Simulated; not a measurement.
Values are calculated unless marked as measured or tabulated.
All-electron atom: Pu IV in [Rn] 5f5. Code: a radial shooting solver on a logarithmic mesh with Libxc functionals. Model: Dirac Kohn-Sham, PBE, spin-unpolarised, spherical densities, finite nucleus; open shells fill j = l - 1/2 first; Fermi nuclear charge, rms radius 5.8948 fm.

Radial electron density D(r) = 4 pi r^2 rho(r):

r (bohr)   D(r) (e/bohr)
0.0008288          20.17
0.0009649          24.60
0.001114           29.56
0.001287           35.34
0.001498           42.44
0.00173            50.15
0.001998           58.85
0.002326           69.07
0.002687           79.62
0.003128           91.47
0.003612           103.0
0.004171           114.4
0.004856           125.7
0.005608           135.0
0.006477           142.1
0.00754            146.6
0.008708           147.6
0.01014            145.3
0.01171            140.7
0.01352            135.0
0.01574            130.3
0.01818            129.2
0.02116            133.7
0.02444            143.8
0.02823            157.8
0.03286            172.7
0.03795            181.7
0.04383            181.8
0.05102            171.9
0.05892            158.3
0.0686             148.6
0.07922            150.8
0.09149            163.2
0.1065             176.6
0.123              176.0
0.1421             157.7
0.1654             129.6
0.191              112.6
0.2223             114.9
0.2568             126.6
0.2966             128.7
0.3452             110.3
0.3987             81.67
0.4642             56.67
0.5361             45.55
0.6191             42.23
0.7207             38.56
0.8323             31.86
0.9613             24.19
1.119              17.91
1.292              14.00
1.505              10.81
1.738              7.841
2.007              4.999
2.336              2.612
2.698              1.177
3.116             0.4394
3.627             0.1237
4.189            0.02923
4.877           0.004821
5.632          0.0006618

D(r) has 4 maxima, at r = 0.00850, 0.0408, 0.114, 0.280 bohr, and minima at 0.0175, 0.0720, 0.202 bohr, inside which lie 2.08, 10.88, 30.21 electrons.

Cost: the calculation behind this took 0.16 s of wall time on one thread (processor not recorded).
